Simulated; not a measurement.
Input (B97M-V/def2-TZVPD):

Input:
```yaml
crystal:
  periodic: [false, false, false]
  atoms:
    - {symbol: C, position_ang: [-1.55014401, 0.01612694, -0.03329130]}
    - {symbol: Se, position_ang: [0.44456922, -0.00462508, 0.00954768]}
    - {symbol: H, position_ang: [-1.92706299, -0.59608292, -0.85700175]}
    - {symbol: H, position_ang: [-1.92491067, 1.03442984, -0.16736923]}
    - {symbol: H, position_ang: [-1.96251570, -0.37785583, 0.89949748]}
basis:
  gaussian:
    orbitals: def2-TZVPD
hamiltonian:
  xc: {name: B97M-V}
total_charge: -1
output: {forces: true}
```

End of the output:

```
mean field evaluation 1: about -66423.8908 eV, gradient 2.2e1 eV
mean field evaluation 2: about -66423.1038 eV, gradient 2.8e1 eV
mean field evaluation 4: about -66424.9463 eV, gradient 5.9e-1 eV
mean field evaluation 8: about -66424.9261 eV, gradient 4.5e-2 eV
mean field evaluation 16: about -66424.9261 eV, gradient 2.0e-5 eV
mean field -66424.92612789 eV, -2441.0710107679 hartree, gradient 2.0e-5 eV, S^2 0.000000; 0 other end points of the search recorded, 0 dependent functions left out
the calculation of the forces begins
reference -66424.92620001 eV, -2441.0710134183 hartree; 22, 22 occupied and 99, 99 virtual orbitals, 750 factors
Total energy: -66424.92620001 eV, -2441.0710134183 hartree
Atom 0 at    -1.550144     0.016127    -0.033291 Å, force     0.132693    -0.001310     0.002684 eV/Å
Atom 1 at     0.444569    -0.004625     0.009548 Å, force    -0.319375     0.003303    -0.006812 eV/Å
Atom 2 at    -1.927063    -0.596083    -0.857002 Å, force     0.060678     0.084390     0.113942 eV/Å
Atom 3 at    -1.924911     1.034430    -0.167369 Å, force     0.060381    -0.140673     0.018750 eV/Å
Atom 4 at    -1.962516    -0.377856     0.899497 Å, force     0.065623     0.054290    -0.128564 eV/Å
Dipole moment:    -0.441696     0.004599    -0.009494 e Å
```
